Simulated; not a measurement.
A single point on `CC(C)CCSCCC(C)C`.

```yaml
crystal:
  periodic: [false, false, false]
  atoms:
    - {symbol: C, position_ang: [-3.896555, 0.294121, 2.276595]}
    - {symbol: C, position_ang: [-2.387188, 0.179822, 2.125498]}
    - {symbol: C, position_ang: [-1.669400, 1.026519, 3.165096]}
    - {symbol: C, position_ang: [-1.981356, 0.551243, 0.700774]}
    - {symbol: C, position_ang: [-0.493789, 0.497599, 0.395387]}
    - {symbol: S, position_ang: [0.158637, -1.166081, 0.685170]}
    - {symbol: C, position_ang: [1.919930, -0.940969, 0.327303]}
    - {symbol: C, position_ang: [2.350533, -1.337259, -1.076547]}
    - {symbol: C, position_ang: [1.757737, -0.518989, -2.217848]}
    - {symbol: C, position_ang: [2.117300, -1.148378, -3.555710]}
    - {symbol: C, position_ang: [2.206343, 0.934812, -2.176348]}
    - {symbol: H, position_ang: [-4.418867, -0.326320, 1.543453]}
    - {symbol: H, position_ang: [-4.219646, -0.019230, 3.272380]}
    - {symbol: H, position_ang: [-4.224953, 1.328728, 2.131446]}
    - {symbol: H, position_ang: [-2.106060, -0.866433, 2.294514]}
    - {symbol: H, position_ang: [-2.017050, 0.781701, 4.171749]}
    - {symbol: H, position_ang: [-0.589779, 0.863062, 3.143721]}
    - {symbol: H, position_ang: [-1.858154, 2.092827, 2.999496]}
    - {symbol: H, position_ang: [-2.325075, 1.572798, 0.492488]}
    - {symbol: H, position_ang: [-2.512286, -0.100587, -0.001675]}
    - {symbol: H, position_ang: [0.057618, 1.200587, 1.025861]}
    - {symbol: H, position_ang: [-0.327145, 0.780141, -0.645541]}
    - {symbol: H, position_ang: [2.178899, 0.095207, 0.559542]}
    - {symbol: H, position_ang: [2.445725, -1.562045, 1.056131]}
    - {symbol: H, position_ang: [3.446685, -1.276011, -1.128632]}
    - {symbol: H, position_ang: [2.093684, -2.390879, -1.227999]}
    - {symbol: H, position_ang: [0.666143, -0.555627, -2.113874]}
    - {symbol: H, position_ang: [1.760855, -2.179635, -3.617664]}
    - {symbol: H, position_ang: [1.679820, -0.590255, -4.387401]}
    - {symbol: H, position_ang: [3.202652, -1.161160, -3.700039]}
    - {symbol: H, position_ang: [1.932530, 1.429627, -1.241999]}
    - {symbol: H, position_ang: [1.758247, 1.506225, -2.993254]}
    - {symbol: H, position_ang: [3.293946, 1.004839, -2.282071]}
basis:
  gaussian: {orbitals: def2-QZVPP}
correlation: {method: mp2}
```

```sh
$ dft run in.yaml --threads 11 --pin off --events-out ev --progress --plain --max-ram 166912MiB --backend cuda --devices 0, --max-vram 75GiB
```

Output, abridged:

```
Functional definition: HF
7657 factors; integrals over basis functions are off by at most 8.5e-4 eV
mean field evaluation 1: about -21464.6001 eV, gradient 6.1e1 eV
mean field evaluation 2: about -21464.9362 eV, gradient 6.1e1 eV
mean field evaluation 4: about -21475.3186 eV, gradient 6.9e0 eV
mean field evaluation 8: about -21475.4879 eV, gradient 3.5e-1 eV
mean field -21475.48848514 eV, -789.2096452201 hartree, gradient 5.2e-6 eV, S^2 0.000000; 0 other end points of the search recorded, 0 dependent functions left out
15 core orbitals not correlated: weight in the atoms' cores, before any rotation towards them, 1.000 or more for the frozen orbitals, at most 0.000 for the correlated occupied ones
reference -21475.48848514 eV, -789.2096452201 hartree; 34, 34 occupied and 1251, 1251 virtual orbitals, 7657 factors
second order -56.34248986 eV of doubles, -0.00000000 eV of singles
Total energy: -21531.83097501 eV, -791.2801935323 hartree
```

Hardware: 11 threads of an AMD EPYC 7R13 on a shared host and a whole NVIDIA H100 80 GB. Wall time 7.5 s, peak host memory 2.3 GiB.
